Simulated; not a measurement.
The numbers below are computed, except where a source is named.
All-electron atom: B in [He] 2s2 3s1 (not the ground configuration). Level of theory: scalar-relativistic Kohn-Sham, LDA (Slater exchange, Perdew-Wang correlation), spin-polarised, spherical densities, finite nucleus; open shells are filled with parallel spins first; Fermi nuclear charge, rms radius 2.406 fm (a radial shooting solver on a logarithmic mesh with Libxc functionals).

Local quantities along the radius. ELF = 1/(1 + alpha^2) is the electron localisation function; alpha = (tau - tau_W)/tau_unif compares the Pauli kinetic energy density with that of the uniform gas (summed over spins); s = |grad rho|/(2 (3 pi^2)^(1/3) rho^(4/3)) is the reduced gradient; 4 pi r^2 rho is in e/bohr; -r V(r) is the screened charge that the Kohn-Sham potential of spin up presents (atomic units). tau is taken from the large components.

| r (bohr) | ELF | alpha | s | 4 pi r^2 rho | -r V(r) |
|---|---|---|---|---|---|
| 0.01449 | 1.000 | 2.502e-06 | 0.4106 | 0.1645 | 4.899 |
| 0.01843 | 1.000 | 4.194e-06 | 0.4150 | 0.2556 | 4.871 |
| 0.02361 | 1.000 | 7.263e-06 | 0.4212 | 0.3984 | 4.833 |
| 0.03002 | 1.000 | 0.00001258 | 0.4293 | 0.6039 | 4.787 |
| 0.03846 | 1.000 | 0.00002269 | 0.4404 | 0.9115 | 4.726 |
| 0.04929 | 1.000 | 0.00004214 | 0.4551 | 1.344 | 4.647 |
| 0.06266 | 1.000 | 0.00007941 | 0.4741 | 1.902 | 4.551 |
| 0.0803 | 1.000 | 0.0001599 | 0.5002 | 2.623 | 4.428 |
| 0.1021 | 1.000 | 0.0003326 | 0.5343 | 3.422 | 4.282 |
| 0.1308 | 1.000 | 0.0007625 | 0.5827 | 4.243 | 4.102 |
| 0.1663 | 1.000 | 0.001860 | 0.6484 | 4.860 | 3.901 |
| 0.2131 | 1.000 | 0.005261 | 0.7465 | 5.087 | 3.670 |
| 0.2709 | 1.000 | 0.01664 | 0.8881 | 4.739 | 3.430 |
| 0.3471 | 0.996 | 0.06622 | 1.113 | 3.795 | 3.171 |
| 0.4413 | 0.911 | 0.3128 | 1.440 | 2.573 | 2.909 |
| 0.5655 | 0.239 | 1.782 | 1.795 | 1.453 | 2.624 |
| 0.7189 | 0.030 | 5.660 | 1.422 | 0.8844 | 2.350 |
| 0.9212 | 0.100 | 2.997 | 0.4352 | 0.8768 | 2.111 |
| 1.181 | 0.846 | 0.4270 | 0.3991 | 1.133 | 1.896 |
| 1.501 | 0.996 | 0.06640 | 0.6941 | 1.223 | 1.676 |
| 1.923 | 0.990 | 0.1029 | 1.113 | 0.9683 | 1.436 |
| 2.445 | 0.677 | 0.6911 | 1.688 | 0.5535 | 1.200 |
| 3.133 | 0.055 | 4.164 | 2.005 | 0.2505 | 0.9768 |
| 3.983 | 0.123 | 2.667 | 0.8418 | 0.1746 | 0.8527 |
| 5.104 | 0.930 | 0.2737 | 0.6223 | 0.1970 | 0.7999 |
| 6.488 | 0.999 | 0.02644 | 1.194 | 0.1778 | 0.7336 |
| 8.314 | 1.000 | 0.002514 | 2.272 | 0.09695 | 0.6134 |
| 10.57 | 1.000 | 0.0002502 | 4.553 | 0.02986 | 0.4499 |
| 13.54 | 1.000 | 0.00001926 | 10.97 | 0.004348 | 0.2680 |
| 17.22 | 1.000 | 1.103e-06 | 31.76 | 0.0003089 | 0.1273 |

On this mesh the ELF has minima near r = 0.72, 3.5 bohr, which separate the shells, and maxima near 1.7 (1.00).

Self-consistent cycle (total energy in hartree, residual of the potential): 1: -24.151339, 4e-01; 2: -24.162420, 2e-01; 3: -24.169831, 2e-02; 4: -24.169875, 2e-03; 5: -24.169875, 9e-04; 6: -24.169875, 1e-04; 7: -24.169875, 5e-07; 8: -24.169875, 3e-06; 9: -24.169875, 3e-08; 10: -24.169875, 2e-08; 11: -24.169875, 7e-09; 12: -24.169875, 2e-10.

The run behind this took 0.06 s (wall time) on one thread (processor not recorded).
